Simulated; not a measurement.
The rubidium ion Rb2+, configuration [Ar] 3d10 4s2 4p5. Calculated with a radial shooting solver on a logarithmic mesh with Libxc functionals: Dirac Kohn-Sham, BLYP, spin-unpolarised, spherical densities, finite nucleus; open shells fill j = l - 1/2 first; Fermi nuclear charge, rms radius 4.2036 fm.

Radial electron density D(r) = 4 pi r^2 rho(r):

```
   r/bohr * D(r) (the largest magnitude, 55.1, reaches the edge; | marks zero)
 0.003732 |     *
 0.004276 |      *
 0.004938 |        *
 0.005703 |          *
 0.006587 |            *
 0.007607 |               *
 0.008785 |                   *
  0.01015 |                       *
  0.01172 |                           *
  0.01353 |                               *
  0.01563 |                                   *
  0.01805 |                                       *
  0.02084 |                                          *
  0.02407 |                                            *
   0.0278 |                                             *
  0.03211 |                                             *
  0.03708 |                                           *
  0.04248 |                                         *
  0.04906 |                                       *
  0.05666 |                                     *
  0.06543 |                                      *
  0.07557 |                                         *
  0.08727 |                                              *
   0.1008 |                                                  *
   0.1164 |                                                      *
   0.1344 |                                                      *
   0.1552 |                                                  *
   0.1793 |                                           *
   0.2071 |                                    *
   0.2391 |                               *
   0.2762 |                               *
   0.3189 |                                  *
   0.3683 |                                     *
    0.422 |                                      *
   0.4874 |                                   *
   0.5629 |                             *
     0.65 |                    *
   0.7507 |             *
    0.867 |         *
    1.001 |      *
    1.156 |      *
    1.335 |     *
    1.542 |    *
    1.781 |   *
    2.057 |  *
    2.376 |*
    2.744 |*
    3.169 *
    3.659 *
    4.192 *
    4.842 *
    5.592 *
```

D(r) has 3 maxima, at r = 0.0282, 0.126, 0.412 bohr, and minima at 0.0585, 0.263 bohr, inside which lie 2.08, 11.05 electrons.

The calculation behind this needed 0.13 s on one thread (processor not recorded).
